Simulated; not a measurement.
The gradient vanishes at this geometry of Ge3H4 (point group C1).

```xyz
7

Ge     1.1521    -0.9353    -0.3778
Ge    -1.1696    -0.1800     0.0032
Ge     0.8163     1.2210     0.2873
H      2.1254    -2.0896     0.0308
H     -2.0605    -0.3380    -1.2607
H     -2.0573    -0.3613     1.2683
H      1.2139     2.7280     0.2052
```
Charge 0, spin multiplicity 1.

A frequency calculation with PBE/def2-TZVP, restricted follows. What does it show?

First-order saddle, 56i cm⁻¹. Harmonic wavenumbers (cm⁻¹): 56i, 219, 242, 250, 265, 371 (the lowest ones). The lowest imaginary mode moves mainly H4, H7. Stepping along it and relaxing lowers the energy by 8.76 kcal/mol: it rearranges (formed Ge3–H4), and the point group is then C1 (minimum). Another start of this set ends 9.39 kcal/mol lower than the final point (a three-membered Ge ring with the hydrogens arranged differently; C1).
